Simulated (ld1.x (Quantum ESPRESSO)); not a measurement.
germanium: PAW pseudisation with PBE, scalar-relativistic reference atom.

ld1.x (Quantum ESPRESSO) 7.5 input, shortened:

```
&input
   title='Ge', zed=32., rel=1, dft='PBE', iswitch=3,
   config='[Ar] 3d10 4s2 4p0'
 /
 &inputp
   pseudotype=3, lpaw=.true., tm=.true., lloc=-1, rcloc=1.20,
   nlcc=.true., rcore=0.75,
   which_augfun='BG', rmatch_augfun=0.70
 /
6
3S  1  0   2.00   0.00  1.00  1.30  0.0
4S  2  0   2.00   0.00  1.00  1.30  0.0
3P  2  1   6.00   0.00  0.90  1.15  0.0
4P  3  1   0.00   0.00  0.90  1.15  0.0
3D  3  2  10.00   0.00  0.95  1.05  0.0
3D  3  2   0.00  -3.25  0.95  1.05  0.0
 &test
   configts(1)='3s2 3p6 3d10 4s2 4p0'
 /
```

All-electron outer shells of the reference configuration (PBE, scalar-relativistic, ld1.x):

```json
{"shell": "2p", "level (eV)": "-1218.74", "outermost node (bohr)": "–", "outermost maximum (bohr)": "0.14"}
{"shell": "3s", "level (eV)": "-188.44", "outermost node (bohr)": "0.26", "outermost maximum (bohr)": "0.54"}
{"shell": "3p", "level (eV)": "-135.57", "outermost node (bohr)": "0.23", "outermost maximum (bohr)": "0.54"}
{"shell": "3d", "level (eV)": "-49.19", "outermost node (bohr)": "–", "outermost maximum (bohr)": "0.50"}
{"shell": "4s", "level (eV)": "-29.25", "outermost node (bohr)": "0.77", "outermost maximum (bohr)": "1.66"}
{"shell": "4p", "level (eV)": "-19.81", "outermost node (bohr)": "0.81", "outermost maximum (bohr)": "1.98"}
```

Task: Does the generator finish with these settings?

Result: Yes, a potential is produced and its reference levels are reproduced.

Task: Is the overlap operator S = 1 + Σ q|β⟩⟨β| positive definite (Bessel basis up to 400 Ry)?

Result: No: its lowest eigenvalue is -0.570, in the s channel, so the generalised eigenproblem breaks down once the basis is large enough.

Its largest configuration-test error is +579 meV (3s2 3p6 3d9 4s2 4p2). Test run stopped at test 5 of 7 (negative rho).

The ghost test of this file was not conclusive. Its overlap operator is not positive definite in a basis up to 400 Ry (lowest eigenvalue s -0.57), so the file is unfit for use: the generalised eigenproblem breaks down once the basis is large enough, and its test numbers describe a broken file.

Cost: the run behind this took 2 s of wall time on one thread (processor not recorded).
